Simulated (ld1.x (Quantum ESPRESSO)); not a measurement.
Values are calculated unless marked as measured or tabulated.
Hardness and transferability of assorted potentials

Generated with ld1.x 7.5 (TM, RRKJ, ultrasoft, PAW), atompaw 4.2 or ONCVPSP 4.0.1. The cutoff is in Ry: for ld1.x and atompaw files where the sum of valence levels is converged to 10 mRy in a Bessel basis, for ONCV files where the hardest occupied wave has 1 mHa per electron of residual kinetic energy. The error is the largest all-electron minus pseudo excitation energy over each file’s own four to seven test configurations (ionisations up to +4, promotions, holes and added fractions of an electron), all of which were solved. The labels leave out finer settings (local radius, basis sizes, second energies), which also bear on the numbers. Spin-polarised tests are not counted. The rows are a selection from randomly drawn settings: files with unsolved tests, undetermined cutoffs or missed reference levels are left out.

A true bound ghost makes a file unfit for plane-wave use even where its test errors are small: the radial tests pick states by their node count and pass the ghost by.

```csv
element,potential,cutoff (Ry),largest error (meV),bound ghosts
Cu,"ultrasoft, PBEsol, fully relativistic, rc 1.80/1.30/1.20 (spd), local smoothed, core correction yes, reference 3p6 3d9 4s0 4p0",100,-36,none
Cu,"PAW, PW91, scalar-relativistic, rc 1.00/1.15/1.15 (spd), local smoothed, core correction yes, reference 3s2 3p6 3d10 4s1 4p0",110,-4.4,none
Ag,"RRKJ, LDA (PZ), scalar-relativistic, rc 1.80/2.55/1.85 (spd), local s, core correction no, reference 4d10 5s0.75 5p0",50,-1134,none
At,"RRKJ, LDA (PZ), fully relativistic, rc 1.65/1.75/1.52 (spd), local s, core correction no, reference 5d10 6s1.5 6p5.5",60,+60,none
```

(1) Fill in the row for Ge: PAW, LDA (PZ), scalar-relativistic, rc 1.85/1.80/1.10 (spd), local smoothed, core correction yes, reference 3d10 4s2 4p2.

(2) Fill in the row for Ge: TM, PBE, scalar-relativistic, rc 1.20/1.60 (sp), local p, core correction yes, reference 4s2 4p0.

(3) Fill in the row for Pd: TM semilocal, PBEsol, scalar-relativistic, rc 2.55/2.70/2.10 (spd), local d, core correction no, reference 4d10 5s0.

Results:

(1) cutoff 140 Ry, largest error -266 meV, bound ghosts: s.

(2) cutoff 55 Ry, largest error -104 meV, bound ghosts: s.

(3) cutoff 50 Ry, largest error -824 meV, bound ghosts: none.

Run times: 7 timed runs behind this took 1.1 to 3.8 s of wall time each (median 1.8 s), on one thread (processor not recorded).
